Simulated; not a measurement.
A trace of molecular dynamics of C$_{2}$H$_{6}$FNSi (11 atoms, charge 0, multiplicity 1).

Method: RKS r2SCAN-D4/STO-3G.

```
ensemble                      : NVE (velocity Verlet)
starting velocities drawn for : 1000 K
seed                          : 999499
```

| time (fs) | T (K) | potential energy less start (eV) | conserved less start (meV/atom) |
| --- | --- | --- | --- |
| 0.0 | 1000 | 0.000 | 0.00 |
| 4.0 | 667 | 0.508 | 10.98 |
| 8.0 | 410 | 0.901 | 19.46 |
| 12.0 | 415 | 0.900 | 19.90 |
| 16.0 | 437 | 0.886 | 20.99 |
| 20.0 | 390 | 0.913 | 18.45 |
| 24.0 | 450 | 0.721 | 7.41 |
| 28.0 | 667 | 0.483 | 8.71 |
| 32.0 | 663 | 0.549 | 14.29 |
| 36.0 | 523 | 0.672 | 10.59 |
| 40.0 | 511 | 0.730 | 14.71 |
| 44.0 | 609 | 0.661 | 18.77 |
| 48.0 | 516 | 0.697 | 12.17 |
| 52.0 | 481 | 0.712 | 9.82 |
| 56.0 | 557 | 0.655 | 12.69 |
| 60.0 | 472 | 0.750 | 12.28 |
| 64.0 | 334 | 0.948 | 15.75 |
| 68.0 | 325 | 0.960 | 15.89 |
| 72.0 | 619 | 0.513 | 6.32 |
| 76.0 | 679 | 0.503 | 11.75 |
| 80.0 | 556 | 0.675 | 14.37 |

Question: Can this run be trusted? Judge the integration.

Answer: The conserved energy wandered by up to 24.9 meV per atom (net 14.4 meV per atom), which is poor conservation. The temperature averaged 0.51 of the 1000 K drawn at the start: a run that starts near a minimum puts about half its kinetic energy into the potential. A step of 2 fs is long for free X–H stretches (periods near 10 fs) and can bias their spread and the temperature. A run of 0.08 ps of so small a system gives no equilibrium averages. Limits of this set-up: minimal basis. The time step was 2 fs.

The run took 76 s on 1 thread of Intel(R) Xeon(R) 6975P-C (Granite Rapids), with other jobs on the host, peak memory 0.13 GiB.
